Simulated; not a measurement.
# What each rung costs, and what it gives

Saddle point of C2H7BFN, singlet (C₂H₇BFN ([CH3][N]([CH3])[BH][F]) → C₂H₆BN ([CH3][N]1[BH][CH2]1) + HF; bonds formed: B1–C5, F2–H6; bonds broken: B1–F2, C5–H6), PBE0-D4/def2-TZVP structure:

| atom | x (Å) | y (Å) | z (Å) |
| --- | --- | --- | --- |
| B1 | -0.2090 | -0.6271 | -0.9255 |
| F2 | 1.1176 | -1.4218 | -1.7573 |
| N3 | 0.0860 | -0.2955 | 0.3851 |
| C4 | -0.7151 | 0.0260 | 1.5311 |
| C5 | 0.6653 | 0.6994 | -0.5268 |
| H6 | 1.1416 | -0.3348 | -1.5879 |
| H7 | -1.1584 | -0.8496 | -1.5976 |
| H8 | -1.2216 | -0.8772 | 1.8762 |
| H9 | -1.4772 | 0.7859 | 1.3121 |
| H10 | -0.0887 | 0.3958 | 2.3466 |
| H11 | 0.1223 | 1.6365 | -0.6720 |
| H12 | 1.7373 | 0.8625 | -0.3837 |

Barriers are electronic and count from the start structure reached by relaxing down the imaginary mode.

Computed with an electronic-structure code (basis: as named in each row); correlated methods freeze the cores. B3LYP uses VWN-RPA correlation. Extrapolation: Hartree–Fock as exp(−7.88 √X), correlation as X^−2.97.

Times are rough, for one single point on 4 threads of a shared host (Arm Neoverse V2).

The estimate by CCSD(T) at an estimated basis limit (MP2 extrapolated from triple and quadruple zeta, plus CCSD(T) − MP2 in triple zeta) is 99.40 kcal/mol.

```tsv
method	basis	time (s)	barrier (kcal/mol)	method less estimate
HF	STO-3G	under 1	145.44	46.03
PBE-D4	STO-3G	under 1	106.60	7.20
SPW92	def2-SVP	under 1	83.33	-16.08
B3LYP-D4	6-31G	under 1	106.08	6.68
PBE-D4	def2-SVP	under 1	86.43	-12.98
PBE0-D4	def2-SVP	under 1	92.56	-6.85
SPW92	def2-TZVPP	1	84.48	-14.93
PBE-D4	def2-TZVPP	2	87.44	-11.97
BLYP-D4	def2-TZVPP	2	93.89	-5.51
B3LYP-D4	def2-TZVPP	2	98.25	-1.16
BHLYP-D4	def2-TZVPP	2	105.59	6.19
PBE0-D4	def2-TZVPP	2	93.46	-5.95
CAM-B3LYP-D4	def2-TZVPP	2	99.43	0.02
r2SCAN0-D4	def2-TZVPP	3	97.04	-2.37
wB97M-V	def2-SVP	3	94.43	-4.97
r2SCAN-D4	def2-TZVPP	3	93.34	-6.07
B2PLYP	def2-TZVPP	4	98.95	-0.45
PBE-QIDH	def2-TZVPP	5	97.67	-1.73
RPA on PBE	def2-TZVPP	5	98.57	-0.83
CCSD(T)	def2-SVP	6	101.15	1.74
wB97X-V	def2-TZVPP	6	96.86	-2.54
wB97M-V	def2-TZVPP	6	95.90	-3.51
B97M-V	def2-TZVPP	8	97.48	-1.92
MP2	def2-QZVPP	20	97.17	-2.24
CCSD(T)	def2-TZVPP	150	99.70	0.29
```

All methods are single points on the PBE0-D4 structures.

No T1 diagnostic of these runs exceeds 0.013.

Labels in which every atom is bracketed show which atoms are joined, not bond orders.
